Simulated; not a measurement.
The numbers below are computed, except where a source is named.
The calcium ion Ca+, configuration [Ar] 4s1.

Code: a radial shooting solver on a logarithmic mesh with Libxc functionals. Model: scalar-relativistic Kohn-Sham, RPBE, spin-polarised, spherical densities, point nucleus; open shells are filled with parallel spins first.

Energy parts (eV):
total: -18511.058
kinetic: 18637.420
electron-nucleus: -43829.658
Hartree: 7661.010
exchange-correlation: -979.830

Orbitals (lengths in bohr, moments of r in powers of bohr; r(90%) holds 90 % of the orbital's charge):
orbital  occ.  eigenvalue (eV)  r(90%)
1s up       1        -3957.139   0.137
1s down     1        -3957.110   0.137
2s up       1        -421.5019   0.567
2s down     1        -421.4724   0.567
2p up       3        -341.6532   0.540
2p down     3        -341.6241   0.540
3s up       1         -54.0659    1.73
3s down     1         -53.9500    1.73
3p up       3         -34.9110    1.96
3p down     3         -34.7697    1.95
3d up       0          -8.4130    3.55
3d down     0          -8.0583    3.30
4s up       1          -9.2755    5.29
4p up       0          -6.2415    6.52

The highest occupied level is 4s up at -9.275 eV. Spin moment in Bohr magnetons: 1. The density falls to 0.001 e/bohr^3 at r = 4.30 bohr. For comparison, the ionisation energy in NIST's Atomic Spectra Database is 11.872 eV (measured). In exact Kohn-Sham theory the highest level is minus the ionisation energy, but local and semilocal functionals leave it too shallow, through self-interaction and a potential that decays too fast; potentials with the right tail come closer.

Timing: the calculation behind this took 0.15 s of wall time on one thread (processor not recorded).
